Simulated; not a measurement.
The numbers below are computed, except where a source is named.
Pu II, configuration [Rn] 5f6 7s1.

Code: a radial shooting solver on a logarithmic mesh with Libxc functionals. Model: scalar-relativistic Kohn-Sham, LDA (Slater exchange, Perdew-Wang correlation), spin-polarised, spherical densities, finite nucleus; open shells are filled with parallel spins first (spin-orbit coupling, left out, can overturn this in heavy ions); Fermi nuclear charge, rms radius 5.8948 fm.

Energy parts (eV):
total: -803676.86
kinetic: 952093.36
electron-nucleus: -2040858.14
Hartree: 298047.63
exchange-correlation: -12959.70

Orbitals (lengths in bohr, moments of r in powers of bohr):
orbital,occ.,eigenvalue (eV),<1/r>
1s up,1,-122090.7,127.3
1s down,1,-122090.7,127.3
2s up,1,-23024.45,30.04
2s down,1,-23024.42,30.04
2p up,3,-19006.81,24.82
2p down,3,-19006.78,24.82
3s up,1,-5857.070,11.06
3s down,1,-5856.514,11.06
3p up,3,-4747.101,9.594
3p down,3,-4746.526,9.594
3d up,5,-3810.571,8.881
3d down,5,-3810.108,8.881
4s up,1,-1513.274,4.835
4s down,1,-1512.855,4.835
4p up,3,-1150.704,4.232
4p down,3,-1150.315,4.231
4d up,5,-795.4551,3.823
4d down,5,-795.0293,3.823
4f up,7,-422.7194,3.483
4f down,7,-422.1244,3.484
5s up,1,-343.3126,2.199
5s down,1,-341.4115,2.205
5p up,3,-229.7568,1.890
5p down,3,-227.3407,1.896
5d up,5,-113.0448,1.570
5d down,5,-110.1215,1.576
6s up,1,-56.3928,0.9343
6s down,1,-53.3763,0.9265
6p up,3,-29.6218,0.7320
6p down,3,-27.2035,0.7200
7s up,1,-9.5960,0.3388
5f up,6,-9.2997,0.9749
7s down,0,-8.3960,0.3268
5f down,0,-6.3622,0.9484

The highest occupied level is 5f up at -9.300 eV. Spin moment in Bohr magnetons: 7.

The calculation behind this took 2.5 s of wall time on one thread (processor not recorded).
